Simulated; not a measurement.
H₄ClInO (SMILES O.[Cl][InH2]), singlet, geometry from GFN2-xTB (such geometries of metal compounds can be far from the true shape) (all electrons, no relativity), with bond 7-5 at 1.8 times its length; CASSCF(4,3)/STO-3G.

The program was given this input:
Input:
```yaml
crystal:
  periodic: [false, false, false]
  atoms:
    - {symbol: In, position_ang: [-0.57537666, 0.00258797, 0.15266446]}
    - {symbol: H, position_ang: [-0.94399668, 0.16731598, 1.79526764]}
    - {symbol: H, position_ang: [-1.67646670, -0.61996765, -0.97076427]}
    - {symbol: Cl, position_ang: [1.24574920, 1.16538022, -0.65878954]}
    - {symbol: O, position_ang: [0.85404593, -1.95397472, 0.32504892]}
    - {symbol: H, position_ang: [1.61978415, -1.69314595, 0.85248990]}
    - {symbol: H, position_ang: [1.44802008, -2.32604208, -1.26537659]}
basis:
  gaussian:
    orbitals: STO-3G
hamiltonian:
  xc: hf
magnetization: {spin_polarized: false}
correlation: {active_space: {window: {electrons: 4, orbitals: 3}}}
```

Output, abridged:

```
Functional definition: HF
589 factors; integrals over basis functions are off by at most 5.7e-5 eV
mean field evaluation 1: about -169075.2873 eV, gradient 2.1e1 eV
mean field evaluation 2: about -169075.2988 eV, gradient 2.1e1 eV
mean field evaluation 4: about -169077.6906 eV, gradient 2.1e0 eV
mean field evaluation 8: about -169077.7270 eV, gradient 9.8e-4 eV
mean field -169077.72695683 eV, -6213.4918606640 hartree, gradient 3.5e-6 eV, S^2 0.000000; 0 other end points of the search recorded, 0 dependent functions left out
reference -169077.72695683 eV, -6213.4918606640 hartree; 39, 39 occupied and 6, 6 virtual orbitals, 589 factors
state -169080.77850453 eV, -6213.6040029734 hartree
Total energy: -169080.77850453 eV, -6213.6040029734 hartree
```
